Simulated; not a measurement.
Consider the atomization: `C[N](C)[Sn]([F])([F])[F]` → 2 C• + 3 F• + 6 H• + N• + Sn•.

Computed with an electronic-structure code on PBE0-D4/def2-TZVP structures; ΔE is electronic, products minus reactants. CCSD(T)/CBS is the MP2 limit (def2-TZVPP, def2-QZVPP) plus CCSD(T) − MP2 in def2-TZVPP, frozen cores. This one scheme is used for every species, atoms too. Functionals use def2-TZVPP. B3LYP here is the variant with VWN-RPA as its local correlation; programs differ in this. Open shells (•) are unrestricted, without spin–orbit coupling. Spin–orbit coupling would lower the free atoms: a little for C, F; strongly for Sn. def2 core potentials past Kr. For Sn outer-core shells are correlated without core-valence functions, so the limit isn't a true one: a few kJ/mol of doubt a bond, and 10 to 20 or more in all where bonds break to atoms. Each species was taken in one conformer, which may not be the lowest.

CCSD(T)/CBS gives +4784.8 kJ/mol.

(1) Another level gave +4766.9 kJ/mol. Which?
A. MP2/def2-TZVPP
B. PBE/def2-TZVPP
C. B3LYP/def2-TZVPP
D. BLYP-D4/def2-TZVPP

Largest T1 diagnostic among the species: 0.014.

Results:

(1) D. BLYP-D4 4766.9, MP2/def2-TZVPP 4732.6, B3LYP 4687.0, PBE 4841.2 kJ/mol.

Leaving LDA and LC-ωPBE aside and taking each functional with its dispersion term where it has one, the values, not all of them listed here, spread over 324.7 kJ/mol, from BHLYP-D4 to PBE-D4. LDA lies +676.6 kJ/mol from PBE without D4, its usual overbinding. From r2SCAN to r2SCAN0 (25 % exact exchange), in def2-TZVPP and without D4, ΔE moves by −120.7 kJ/mol: exact exchange takes away binding that semilocal exchange gives to molecules. The D4 term adds +46.4 kJ/mol with B3LYP and +24.6 kJ/mol with PBE0; it sums over pairs of atoms, weighted by their polarisabilities, and B3LYP, whose exchange is more repulsive, gets the larger term.

For atomizations the MP2-based limit and the directly extrapolated one differ by several kJ/mol either way, and by 10 to 25 for some Ge, Se and Sn compounds, so smaller differences from it don't rank the levels.

Wall times of runs on species here (13 atoms): LC-wPBE/def2-TZVPP single point, 8 s; BHLYP-D4/def2-TZVPP single point, 10 s; PBE0-D4/def2-TZVPP single point, 10 s; MP2/def2-QZVPP single point, 14 s; PBE0-D4/def2-TZVP relaxation, 23 s; PBE0-D4/def2-TZVP vibrational analysis, 1.9 min. They ran on one NVIDIA H100 GPU, with 2 threads of AMD EPYC 7R13. The hosts and some GPUs were shared, and the program was a development build.
